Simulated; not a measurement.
Z-matrix (Å, degrees):
```
C
F 1 1.343
F 1 1.343 2 106.6
C 1 1.489 2 110.6 3 120.1
F 1 1.330 2 107.5 3 -115.1
C 4 1.321 1 127.5 2 118.9
H 4 1.082 1 114.9 2 -60.9
F 6 1.322 4 124.7 1 0.1
H 6 1.085 4 122.8 1 -179.9
```

Charge 0, multiplicity 1.

List the PBE0/def2-TZVPP orbital energies in eV (the Gaussian-basis code of the program). (Estimate.)

The program gave: Occupied: -675.18, -675.04, -674.95, -674.94, -285.20, -281.48, -279.25, -36.90, -35.26, -34.44, -34.32, -23.30, -20.28, -18.27, -16.98, -16.84, -16.43, -15.47, -14.02, -13.76, -13.43, -13.31, -12.36, -12.21, -11.92, -11.76, -10.89, -8.57. Lowest empty: -0.66, 1.30, 2.26, 2.77, 3.77, 4.04, 4.77, 5.28.
